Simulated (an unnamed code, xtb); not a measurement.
System: C$_{2}$H$_{6}$FGa, net charge 0, singlet state. SMILES: [CH3][Ga]([CH3])[F]

Atoms: C1, Ga2, C3, F4, H5, H6, H7, H8, H9, H10. Bonds: C1-Ga2, C1-H5, C1-H6, C1-H7, Ga2-C3, Ga2-F4, C3-H8, C3-H9, C3-H10.

Optimised bond lengths (Å) and angles (degrees) at several levels: GFN1-xTB with xtb; r2SCAN/def2-TZVP with the unnamed code; wB97X-V/def2-TZVP with the unnamed code.

```tsv
coordinate	GFN1-xTB	r2SCAN/def2-TZVP	wB97X-V/def2-TZVP
C1-Ga2	2.007	1.951	___
C1-H5	1.094	1.090	___
C1-H6	1.095	1.092	___
Ga2-C3	2.007	1.951	___
Ga2-F4	1.750	1.775	___
Ga2-C1-H5	112.0	113.0	___
Ga2-C1-H6	111.4	109.2	___
H5-C1-H6	107.5	109.0	___
H6-C1-H7	106.9	107.2	107.2
C1-Ga2-C3	136.7	136.8	___
```

### Question
Complete the blanks.

### Answer

- C1-Ga2, wB97X-V/def2-TZVP: 1.952
- C1-H5, wB97X-V/def2-TZVP: 1.092
- C1-H6, wB97X-V/def2-TZVP: 1.094
- Ga2-C3, wB97X-V/def2-TZVP: 1.952
- Ga2-F4, wB97X-V/def2-TZVP: 1.777
- Ga2-C1-H5, wB97X-V/def2-TZVP: 112.8
- Ga2-C1-H6, wB97X-V/def2-TZVP: 109.6
- H5-C1-H6, wB97X-V/def2-TZVP: 108.8
- C1-Ga2-C3, wB97X-V/def2-TZVP: 135.5
